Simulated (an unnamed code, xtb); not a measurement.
PBE against r2SCAN0 for [Ge(O)H]+, multiplicity 1. Each level is taken at its own relaxed geometries (xtb for GFN-FF, GFN1-xTB, GFN2-xTB; the unnamed code for the rest; where no basis is named, def2-TZVP; DFT functionals carry a dispersion term only where D3 is named; B3LYP without a tag has the VWN-RPA local term).

The structure compared is the lowest at r2SCAN0 among those that both levels reach and that pass the checks made (modes over 15 cm⁻¹, clear bonding, no singlet with degenerate open orbitals and, where defined, T1 under 0.022 for singlets or 0.03 for open shells and <S²> within 0.1 of the pure value). Its geometry at r2SCAN0:

```xyz
3

Ge    -0.0216     0.0000    -0.0006
O      1.5507     0.0000     0.0420
H     -1.5292     0.0000    -0.0414
```
Charge +1, spin multiplicity 1.

| quantity | GFN-FF | GFN1-xTB | GFN2-xTB | B3LYP/6-31G* | LDA/6-31G* | PBE | r2SCAN0 | PBE − r2SCAN0 |
|---|---|---|---|---|---|---|---|---|
| mean Ge–H bond (Å) | 1.623 | 1.479 | 1.596 | 1.540 | 1.550 | 1.534 | 1.508 | +0.026 |
| mean O–Ge bond (Å) | 1.651 | 1.594 | 1.561 | 1.600 | 1.595 | 1.604 | 1.573 | +0.031 |
| highest mode (cm⁻¹) | - | 2173 | 1364 | 2086 | 2014 | 2084 | 2231 | -147 |
| harmonic zero-point energy (kcal/mol) | - | 5.64 | 4.62 | 5.65 | 5.53 | 5.75 | 6.21 | -0.46 |

A dash: that level gave no like point that passes the checks, or, for GFN-FF, its modes and saddle points are not compared.

The ab initio and DFT runs are restricted. Only some starts were tried; other isomers or loose complexes may lie lower. Modes are matched by rank, not by symmetry. CCSD(T) was run as well, but none of its ends passes the checks.

r2SCAN0 is itself an approximate functional, so these are differences between two approximations. Differences are taken before rounding.
GFN-FF builds its bonding topology from the geometry at which each relaxation starts.
Bonds are judged by distance (1.2 times the sum of covalent radii, 1.32 for bridging hydrogen, 1.5 where pieces are held stiffly; atoms across a flat four-ring of two O, N, S or halogen bridges, and doubly bridged s-block atoms, are not joined).
